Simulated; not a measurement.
Candidate structures and what became of them. Cl2H2O2Si2, drawn as Cl[Si@H]1O[Si@H](Cl)O1. Multiplicity 1 throughout.

Atoms are numbered as in this geometry, which each start damages in one way:

```xyz
8

Cl     2.4332     1.0165    -1.2045
Si     1.0493     0.4944     0.2787
O     -0.5077     1.1219    -0.0788
Si    -1.0493    -0.4944    -0.2787
Cl    -2.4332    -1.0165     1.2045
O      0.5077    -1.1219     0.0788
H      1.4705     0.7818     1.6581
H     -1.4705    -0.7818    -1.6581
```
Charge 0, spin multiplicity 1.

Level of theory: PBE0/def2-TZVP, restricted as run.

```json
[
 {"": "A", "start": "bond Cl1-Si2 stretched by 0.5 A", "first stationary point": "minimum", "final structure": "same bonds", "point group": "C2h", "ΔE (kcal/mol)": "0.0"},
 {"": "B", "start": "all coordinates scaled by 1.20", "first stationary point": "minimum", "final structure": "same bonds", "point group": "C2h", "ΔE (kcal/mol)": "0.0"},
 {"": "C", "start": "all coordinates scaled by 0.85", "first stationary point": "minimum", "final structure": "same bonds", "point group": "C2h", "ΔE (kcal/mol)": "0.0"},
 {"": "D", "start": "positions of Cl5 and O6 exchanged", "first stationary point": "very flat minimum", "final structure": "O=[SiH]O[SiH](Cl)Cl", "point group": "C1", "ΔE (kcal/mol)": "41.6"},
 {"": "E", "start": "positions of O3 and Cl5 exchanged", "first stationary point": "very flat minimum", "final structure": "O=[SiH]O[SiH](Cl)Cl", "point group": "C1", "ΔE (kcal/mol)": "41.6"}
]
```

ΔE is the electronic energy of the final structure above the lowest one found. Bonds are judged by distance (1.2 times the sum of covalent radii, 1.32 for bridging hydrogen, 1.5 where pieces are held stiffly; atoms across a flat four-ring of two O, N, S or halogen bridges, and doubly bridged s-block atoms, are not joined). These are local relaxations, not a global search.
